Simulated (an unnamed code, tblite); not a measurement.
(ring)TiCl3: vertical triplet (eV) at several levels, gas phase, relaxed structures; the unnamed code, xTB through tblite. Core potentials for I in the def2 sets, no spin–orbit coupling. xTB has no spin-polarisation term. Names give formal oxidation states. A dash marks a value that wasn't run or was left out as unsound. The structures are stationary points that may keep the symmetry of their start. Remarks come from the PBE and PBE0 runs and from stability tests at other levels; not every state was tested. HOMO above LUMO (over both spins in singlets and doublets, within one spin in higher multiplets; at PBE or PBE0), or a gap under 0.15 eV within one spin, warns that the state may not be the lowest or that an electron is smeared out.

| species | state | geometry | GFN1-xTB | GFN2-xTB | PBE-D4/def2-TZVP | r2SCAN-D4/def2-TZVP | PBE0-D4/def2-TZVP | remarks |
| --- | --- | --- | --- | --- | --- | --- | --- | --- |
| Ti(C5H4Cl)Cl3 (C5H4Cl4Ti) | singlet | r2SCAN-D4/def2-SVP | 2.02 | 2.32 | 2.96 | 2.90 | 2.79 | gap within one spin near zero at PBE or PBE0 (triplet) |
| Ti(C5H4I)Cl3 (C5H4Cl3ITi) | singlet | PBE-D4/def2-SVP | 1.99 | 2.37 | 2.80 | 2.77 | 2.68 | – |
| Ti(C5H4F)Cl3 (C5H4Cl3FTi) | singlet | PBE-D4/def2-SVP | 2.15 | 2.41 | 2.96 | 2.90 | 2.79 | gap within one spin near zero at PBE or PBE0 (triplet) |
| Ti(C5H4CCH)Cl3 (C7H5Cl3Ti) | singlet | PBE0-D4/def2-SVP | 2.07 | 2.34 | 2.78 | 2.73 | 2.69 | – |
| Ti(C5H4CF3)Cl3 (C6H4Cl3F3Ti) | singlet | PBE-D4/def2-SVP | 2.28 | 2.51 | – | 3.06 | 2.95 | gap within one spin near zero at PBE or PBE0 (triplet), HOMO above LUMO (triplet) |
| Ti(C5H4CH2OH)Cl3 (C6H7Cl3OTi) | singlet | r2SCAN-D4/def2-SVP | 2.17 | 2.40 | 2.99 | 2.94 | 2.85 | gap within one spin near zero at PBE or PBE0 (triplet) |
| Ti(C5H4vinyl)Cl3 (C7H7Cl3Ti) | singlet | PBE-D4/def2-SVP | 1.94 | 2.20 | 2.51 | 2.43 | 2.41 | restricted SCF unstable in HF |
| Ti(1,3-C5H3Me2)Cl3 (C7H9Cl3Ti) | singlet | r2SCAN-D4/def2-SVP | 2.02 | 2.27 | 2.92 | 2.82 | 2.70 | gap within one spin near zero at PBE or PBE0 (triplet) |

Over the 7 species that have every level, the mean is 2.05 at GFN1-xTB, 2.33 at GFN2-xTB, 2.85 at PBE-D4/def2-TZVP, 2.79 at r2SCAN-D4/def2-TZVP, 2.70 at PBE0-D4/def2-TZVP.

Run times: 138 timed runs behind this (inputs of 14 to 20 atoms), on 1 to 6 threads of various AMD EPYC, Arm Neoverse and Intel Xeon processors, plus one NVIDIA H100 GPU for 9 of the runs. For example: PBE0-D4/def2-TZVP single point in the unnamed code (29 runs), 3.1 s to 6 min each on 2 to 6 threads, plus one NVIDIA H100 GPU for 4 of the runs. Each time covers all that its run computed. The hosts and some GPUs were shared, so the times are rough. The unnamed code was a development build.
